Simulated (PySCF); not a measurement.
Exercise with solution: chemical shift, span and skew from a shielding tensor

Ga(F)(Me)2(OH2) (C2H8FGaO), SMILES O.[CH3][Ga]([CH3])[F] (of its parts, which are bonded in the computed structure), neutral, multiplicity 1. Atoms are numbered in the order given.

```xyz
13

Ga     0.1074     0.2220     0.0727
F      0.9849    -0.7990    -1.1651
C      0.7358    -0.1661     1.8921
H      1.1245    -1.1936     1.9631
H     -0.0654    -0.0371     2.6367
H      1.5541     0.5167     2.1691
C     -0.7370     1.7888    -0.7361
H     -1.4400     2.2795    -0.0466
H     -1.2828     1.4934    -1.6443
H      0.0284     2.5260    -1.0242
O     -1.2794    -1.4057    -0.2843
H     -1.2833    -2.0559     0.4293
H     -0.5869    -1.7101    -0.9121
```

Geometry: PBE0-D3(BJ)/def2-SVP.

GIAO shieldings from PBE/pcSseg-1 (PySCF), non-relativistic, no solvent. The symmetric part of the tensor of C3 has the principal values 180.6, 183.3, 195.6 ppm. The same nucleus in TMS has σ = 182.0 ppm at this level (PySCF, at its B3LYP-D3(BJ)/def2-TZVP geometry).

Question: Work out the isotropic shielding, the ¹³C shift against TMS, the span and the skew.

Answer: 
σ(iso) = (σ11 + σ22 + σ33)/3 = 186.5 ppm. δ = σ(ref) − σ(iso) = 182.0 − (186.5) = -4.5 ppm.
Span Ω = σ33 − σ11 = 15.0 ppm. Skew κ = 3(σ(iso) − σ22)/Ω = 0.64. Tumbling in solution averages the tensor to δ; in a static solid the shielding alone would spread this spin-1/2 line over Ω.
